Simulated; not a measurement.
A set of 12 reactions (group exchange), with CCSD(T)/CBS values in kJ/mol:

```
                                                                                   reaction      ΔE
                                   `CO[SiH](Cl)O[SiH3]` + BH₃ → `B[SiH](Cl)O[SiH3]` + CH₃OH   139.1
                 `[CH3][GeH2][Se]C` + `[CH3][Zn][F]` → `C[CH2][Zn][F]` + `[CH3][GeH2][SeH]`    12.6
            `[SiH3][GeH2][B](Cl)Cl` + `[GeH3][GeH3]` → `[SiH3][GeH2][GeH2][GeH3]` + `ClBCl`   -43.8
                                        `[SiH3]B(Cl)Cl` + `CC(C)C` → `CC(C)CB(Cl)Cl` + SiH₄   -25.9
                                      `C[Se]CC#N` + `[F][GeH3]` → `C[Se][GeH2][F]` + `CC#N`  -114.5
                                 `O[Si](F)(F)CCl` + `O[SiH3]` → `O[SiH2]C[Si](O)(F)F` + HCl  -106.5
                            `C[B]([GeH3])[AlH][F]` + CH₃OH → `C[BH][GeH3]` + `C[O][AlH][F]`  -164.8
                                    `C=CC[SiH](OC)OC` + `O=CF` → `CO[SiH](F)OC` + `C=CCC=O`  -144.1
                          `O=[C](S)[SbH2]` + `C#CO[SiH3]` → `[SiH3][O][SbH2]` + `C#CC(=O)S`   -97.4
`[CH3][GeH]([CH3])[C]#N` + `[CH3][AlH][C]#N` → `[CH3][Al]([C]#N)[C]#N` + `[CH3][GeH2][CH3]`   -28.9
                                     `C=CC[SiH](OC)OC` + `C#CC` → `CO[SiH2]OC` + `C=CCC#CC`    31.5
                `C[CH2][In]([F])[SH]` + `C=CCO[SiH3]` → `[F][In]([SH])[O][SiH3]` + `C=CCCC`  -105.9
```

Computed with an electronic-structure code on PBE0-D4/def2-TZVP structures; ΔE is electronic, products minus reactants. CCSD(T)/CBS adds triple-zeta CCSD(T) − MP2 to the extrapolated MP2 energy (def2 sets, frozen cores). This one scheme is used for every species. DFT in def2-TZVPP. B3LYP here is the variant with VWN-RPA as its local correlation; programs differ in this. Elements past krypton have def2 core potentials. For Ge, In, Sb, Se outer-core shells are correlated without core-valence functions, which leaves a few kJ/mol of doubt a bond. Scalar relativity is left out up to krypton. Each species was taken in one conformer, which may not be the lowest.

**Question.** Give the mean, mean absolute and largest difference (level minus CCSD(T)/CBS, kJ/mol) for: PBE-D4, r2SCAN-D4, PBE0-D4, B3LYP-D4, ωB97X-V, ωB97M-V, PBE0, B3LYP, HF/def2-TZVPP, SCS-MP2/def2-TZVPP, CCSD(T)/def2-TZVPP, HF/def2-QZVPP, MP2/def2-QZVPP, HF/CBS(def2). (Estimate.)

**Answer.** Computed: 
| level | mean | mean absolute | largest |
| --- | --- | --- | --- |
| PBE-D4 | 5.4 | 10.1 | 28.3 |
| r2SCAN-D4 | 1.6 | 4.1 | 15.2 |
| PBE0-D4 | 3.3 | 7.3 | 19.1 |
| B3LYP-D4 | 2.2 | 3.9 | 12.2 |
| ωB97X-V | 1.7 | 3.2 | 12.0 |
| ωB97M-V | 1.4 | 3.6 | 11.3 |
| PBE0 | 2.4 | 8.0 | -17.3 |
| B3LYP | 0.7 | 6.1 | 12.0 |
| HF/def2-TZVPP | -3.7 | 9.8 | -19.8 |
| SCS-MP2/def2-TZVPP | -0.8 | 4.8 | -11.6 |
| CCSD(T)/def2-TZVPP | 0.9 | 2.2 | 5.6 |
| HF/def2-QZVPP | -4.1 | 10.5 | -21.2 |
| MP2/def2-QZVPP | -1.2 | 4.0 | -9.9 |
| HF/CBS(def2) | -4.2 | 10.6 | -21.4 |

The largest T1 diagnostic in the set is 0.017, for `O=[C](S)[SbH2]` (customary mark 0.02).

CCSD(T)/CBS is a level of theory with its own doubt, and the functionals carry their triple-zeta basis error, so these figures describe this set and don't rank the functionals.

Wall times of runs on species here (2 to 20 atoms): PBE-D4/def2-TZVPP single point (46 runs), 0.25 to 17 s each on 2 to 4 threads, plus one NVIDIA H100 GPU for 7 of the runs; B3LYP-D4/def2-TZVPP single point (46 runs), 0.25 to 16 s each on 2 to 4 threads, plus one NVIDIA H100 GPU for 7 of the runs; B97M-V/def2-TZVPP single point (40 runs), 0.7 to 46 s each on 2 to 4 threads, plus one NVIDIA H100 GPU for 4 of the runs; wB97M-V/def2-TZVPP single point (46 runs), 0.8 to 35 s each on 2 to 4 threads, plus one NVIDIA H100 GPU for 7 of the runs; PBE0-D4/def2-TZVP relaxation (46 runs), 0.65 s to 4.1 min each on 2 to 4 threads, plus one NVIDIA H100 GPU for 8 of the runs; PBE0-D4/def2-TZVP vibrational analysis (37 runs), 1.5 s to 7.1 min each on 2 to 4 threads, plus one NVIDIA H100 GPU for 2 of the runs. They ran on various AMD EPYC, Arm Neoverse and Intel Xeon processors (where recorded). Some hosts and some GPUs were shared, and the program was a development build.
